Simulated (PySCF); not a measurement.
**Two-photon absorption: 2-(trifluoromethyl)phenol, C7H5F3O**

Geometry:
```tsv
atom	x (Å)	y (Å)	z (Å)
O1	-0.508	2.196	0.083
C2	0.107	1.003	0.036
C3	1.499	0.876	0.020
C4	2.091	-0.383	-0.028
C5	1.304	-1.532	-0.059
C6	-0.083	-1.408	-0.044
C7	-0.689	-0.154	0.002
C8	-2.188	-0.027	0.014
F9	-2.636	0.678	-1.028
F10	-2.779	-1.228	-0.037
F11	-2.627	0.578	1.121
H12	0.151	2.899	0.099
H13	2.118	1.778	0.045
H14	3.180	-0.461	-0.040
H15	1.766	-2.520	-0.096
H16	-0.717	-2.295	-0.070
```

Computed, not measured: TDDFT CAM-B3LYP/aug-cc-pVDZ excited states, vertical, gas phase in PySCF. Geometry: PBE0-D3(BJ)/def2-SVP.

Singlets 7 and 8 lie within 0.01 eV of each other, so their separate moments and overlaps can depend on how they mix.

**Question.** Give the one- and two-photon strengths of the lowest singlets.

**Answer.** δ for parallel linear polarisation; σ at the peak of a Lorentzian of half width 0.1 eV, single beam; Ω is circular over linear.
| state | E (eV) | f | photon λ (nm) | δ (au) | σ (GM) | Ω | main |
| --- | --- | --- | --- | --- | --- | --- | --- |
| S1 | 5.08 | 0.050 | 488 | 6.66 | 0.06 | 1.49 | HOMO→LUMO+1 0.81, HOMO−1→LUMO+3 0.16 |
| S2 | 5.80 | 0.000 | 427 | 4.17 | 0.05 | 1.50 | HOMO→LUMO 0.86 |
| S3 | 5.90 | 0.030 | 420 | 17.9 | 0.23 | 0.55 | HOMO→LUMO+3 0.69, HOMO−1→LUMO+1 0.28 |
| S4 | 6.37 | 0.007 | 389 | 58.4 | 0.87 | 1.50 | HOMO→LUMO+2 0.87 |
| S5 | 6.82 | 0.010 | 364 | 15.2 | 0.26 | 1.50 | HOMO→LUMO+4 0.53, HOMO−1→LUMO 0.30 |
| S6 | 6.83 | 0.620 | 363 | 45.8 | 0.78 | 0.07 | HOMO−1→LUMO+1 0.63, HOMO→LUMO+3 0.25 |

Among these, the strongest one-photon state is S6, the strongest two-photon state S4, with a dipole change of 8.3 D (relaxed, norm of the difference vector).

The PySCF run behind this (16 atoms in its input) took 2.2 min (wall time) on one thread of Intel Xeon Platinum 8488C. The host was shared with other jobs.
